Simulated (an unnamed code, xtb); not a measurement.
One start, two levels: C2H8AlN (intended: SMILES C[N](C)[AlH2]), every atom displaced at random, sigma 0.10 A.

```xyz
12

C     -1.0127    -0.1369     0.5522
N      0.2219     0.1510     0.4291
C      0.9699    -0.9564     0.1730
Al     0.4895     1.5983    -0.8755
H     -1.2763    -0.6485     1.7179
H     -1.7880     0.7893     1.3002
H     -1.7001    -0.3085    -0.0997
H      0.8438    -1.8219     0.9216
H      1.9002    -0.8821     0.1423
H      0.7240    -1.4761    -0.9341
H      1.5196     1.3038    -2.0244
H     -0.8918     2.3880    -1.3026
```
Charge 0, spin multiplicity 1.

With GFN2-xTB (xtb) the first stationary point (minimum) lies 442.3 kJ/mol below the start; the intended bonds are there; point group C2v.

**Question.** What does PBE0/def2-TZVP, restricted as run in the unnamed code give from the same start?

**Answer.** The same connectivity: the first stationary point (minimum) lies 483.7 kJ/mol below the start; the intended bonds are there; point group C2v.
Bonds (Å): C1–N2 1.443, C1–H5 1.099, C1–H6 1.093, C1–H7 1.099, N2–C3 1.443, N2–Al4 1.773, C3–H8 1.099, C3–H9 1.092, C3–H10 1.099, Al4–H11 1.584, Al4–H12 1.584; angles (°): N2–C1–H5 111.6, N2–C1–H6 110.8, N2–C1–H7 111.6, H5–C1–H6 107.8, H5–C1–H7 107.1, H6–C1–H7 107.8, C1–N2–C3 112.3, C1–N2–Al4 123.8, C3–N2–Al4 123.8, N2–C3–H8 111.6, N2–C3–H9 110.8, N2–C3–H10 111.6, H8–C3–H9 107.8, H8–C3–H10 107.1 (the first ones only).  Bonds are judged by distance (1.2 times the sum of covalent radii, 1.32 for bridging hydrogen, 1.5 where pieces are held stiffly; atoms across a flat four-ring of two O, N, S or halogen bridges, and doubly bridged s-block atoms, are not joined).
